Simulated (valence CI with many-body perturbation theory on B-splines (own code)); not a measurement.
The numbers below are computed, except where a source is named.
Mt⁹⁵⁺: what each term of the Hamiltonian does

Method: configuration interaction combined with many-body perturbation theory (CI+MBPT): four valence electrons over a frozen Dirac-Fock core [Ne], radial functions for each j: 11 s, 11 p, 9 d, 7 f, 5 g, 2 h, 1 i, with the one-electron correlation potential Σ1, the two-electron term Σ2, the three-electron term Σ3, Breit, model QED; selected CI, second order for the rest (own B-spline code, finite nucleus).

The last digits are not significant, and no measured levels were compared; by estimate large intervals hold to a few tenths of a per cent, small ones and those within an open d or f shell to about a per cent.

Each rung adds one term. CI alone is the Dirac-Coulomb CI over the frozen core; QED comes last and gives the full result, which names the levels. Energies are above (3s^2 3p1/2^2) J=0 on the same rung, in × 10³ cm⁻¹.

Levels are named by their leading jj configuration (3d3/2^4 stands for four electrons in 3d with j = 3/2), which in mixed levels can hold well under half, so a name can repeat and another be missing. Letters in brackets count levels of one name in rising energy.

| Level | CI alone | Σ1 | Σ2 | Σ3 | Breit | QED | Full |
| --- | --- | --- | --- | --- | --- | --- | --- |
| (3s^2 3p1/2 3p3/2) J=1 | 20820 | +5.50 | +3.96 | -0.13 | -236.88 | -1.76 | 20591 |
| (3s^2 3p1/2 3p3/2) J=2 | 20938 | +5.49 | +3.61 | -0.33 | -251.40 | -1.90 | 20693 |
| (3s 3p1/2^2 3p3/2) J=2 | 23424 | +1.63 | +2.36 | +0.59 | -98.60 | -137.24 | 23192 |
| (3s 3p1/2^2 3p3/2) J=1 | 23700 | +1.77 | +0.77 | -0.12 | -130.19 | -109.68 | 23462 |
| (3s^2 3p1/2 3d3/2) J=2 | 23796 | +2.15 | +1.35 | -1.38 | -249.80 | -51.99 | 23497 |
| (3s^2 3p1/2 3d3/2) J=1 | 24511 | +2.03 | -6.40 | -2.13 | -188.70 | -80.07 | 24236 |
| (3s 3p1/2^2 3d3/2) J=1 | 26438 | -1.72 | -0.82 | -1.05 | -76.26 | -187.68 | 26171 |
| (3s 3p1/2^2 3d3/2) J=2 | 26560 | -1.72 | -1.12 | -1.38 | -88.91 | -187.57 | 26279 |
| (3s^2 3p1/2 3d5/2) J=2 | 27999 | +5.55 | -1.13 | -2.16 | -307.86 | -39.91 | 27654 |
| (3s^2 3p1/2 3d5/2) J=3 | 28061 | +5.58 | -0.31 | -2.36 | -332.24 | -39.42 | 27692 |
| (3s 3p1/2^2 3d5/2) J=3 | 30616 | +1.67 | -2.75 | -1.78 | -167.72 | -179.56 | 30266 |
| (3s 3p1/2^2 3d5/2) J=2 | 30810 | +1.67 | -2.90 | -2.38 | -155.70 | -179.70 | 30472 |
| (3s^2 3p3/2^2) J=2 | 41877 | +10.96 | +7.25 | -0.53 | -469.99 | -5.22 | 41420 |
| (3s^2 3p3/2^2) J=0 | 42129 | +10.96 | +6.77 | -0.77 | -451.98 | -5.44 | 41688 |
| (3s 3p1/2 3p3/2^2) J=2 [a] | 44067 | +7.13 | +8.11 | +0.43 | -328.80 | -137.24 | 43617 |
| (3s 3p1/2 3p3/2^2) J=3 | 44364 | +7.14 | +6.19 | +0.17 | -356.37 | -138.85 | 43882 |
| (3s 3p1/2 3p3/2^2) J=0 | 44412 | +7.21 | +7.60 | +0.01 | -335.74 | -120.39 | 43971 |
| (3s 3p1/2 3p3/2^2) J=2 [b] | 44611 | +7.30 | +4.56 | -0.37 | -391.05 | -103.89 | 44128 |
| (3s 3p1/2 3p3/2^2) J=1 [a] | 44648 | +7.24 | +4.68 | -0.35 | -372.37 | -109.86 | 44177 |

The middle columns are the shifts that each term adds.

Problem. How does the ionisation energy move along the ladder, and which term matters most?

Solution. CI alone 17968, + Σ1 17970, + Σ2 17970, + Σ3 17970, + Breit 17922, + QED 17916 eV. The largest step is Breit, -48 eV. NIST lists 17900 ± 400 eV (theoretical).

The run behind this needed 3.5 min (wall time) on one thread of Arm Neoverse V1. The host was shared with other jobs.
